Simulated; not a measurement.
Ideal-gas functions of `[OH][GeH2][SiH3]` at 800 K and 1 bar, from a frequency run at PBE0-D4/def2-TZVP.

Molar mass 122.74 g/mol, point group C1 (symmetry number 1), electronic degeneracy 1, moments of inertia 46.306, 173.413, 206.243 u Å². Harmonic wavenumbers (cm⁻¹, unscaled): 90, 133, 177, 341, 351, 497, 551, 677, 686, 766, 846, 888, 933, 939, 947, 2108, 2164, 2214, 2225, 2236, 3897.

Use S(trans) = R[1.5 ln M + 2.5 ln T − 1.1517]; rotational temperatures θ = 24.2544 K / I; S(rot) = R[ln(√π/σ · √(T³/θAθBθC)) + 1.5]; for each mode x = 1.438777 ν̃/T, S = R[x/(eˣ − 1) − ln(1 − e⁻ˣ)] and H = RT x/(eˣ − 1); 1 cm⁻¹ = 0.0119627 kJ/mol; R = 8.31446 J/(mol·K).

**Question.** By hand: the entropy, in J/(mol·K).

**Answer.** Translation 189.4. Rotation: θ = 0.5238, 0.1399, 0.1176 K, giving 120.4. Vibration, mode by mode: 23.46, 20.23, 17.87, 12.51, 12.28, 9.52, 8.72, 7.17, 7.08, 6.28, 5.58, 5.25, 4.92, 4.88, 4.82, 0.92, 0.85, 0.79, 0.77, 0.76, 0.06, in all 154.7. Electronic 0.0. Sum 464.5 J/(mol·K).

**Question.** By hand: H − E and G − E in kJ/mol, counted from the electronic energy.

**Answer.** Zero-point energy ½ × 23666 × 0.0119627 = 141.6; thermal vibration 60.9; translation, rotation and pV give 4 RT = 26.6. H − E = 229.1 kJ/mol, and G − E = 229.1 − 800 × 464.5/1000 = -142.5 kJ/mol.

Vibration gives 33 % of the entropy, 43.7 J/(mol·K) of it from the modes under 150 cm⁻¹: soft modes count most, and the harmonic formula is weakest for them. The sum counts one conformer and one mirror image; others add a mixing term.

Wall-clock times of runs on this molecule (9 atoms): PBE0-D4/def2-TZVP relaxation, 18 s; PBE0-D4/def2-TZVP vibrational analysis, 64 s. They ran on 2 threads (processor not recorded). The program was a development build.
